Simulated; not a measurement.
Q: Charge is removed step by step from the 6d (averaged over the sub-levels emptied) level of Cn, starting from [Rn] 5f14 6d10 7s2. Calculated with a radial shooting solver on a logarithmic mesh with Libxc functionals: Dirac Kohn-Sham, LDA (Slater exchange, Perdew-Wang correlation), spin-unpolarised, spherical densities, finite nucleus; Fermi nuclear charge, rms radius 6.07 fm (estimated from 0.836 A^(1/3) + 0.57 fm). At the starting occupation the eigenvalue is -8.496 eV. Estimate the energy to remove one whole electron from this level, the eigenvalue at the end, and how far E(n) bends from a straight line.

A: Delta-SCF 13.566 eV; final eigenvalue -18.852 eV; the deviation from the straight line is -1.296 eV at 0.5 electron removed, the largest on the grid computed. Slater's transition state (half an electron removed) gives 13.513 eV. Integrating minus the eigenvalue over the occupation (Janak's theorem) gives 13.566 eV. The mean slope of the eigenvalue, de/dn, is 10.4 eV per electron.

Cost: 5 timed runs behind this took 0.22 to 0.24 s of wall time each (median 0.24 s), on one thread (processor not recorded).
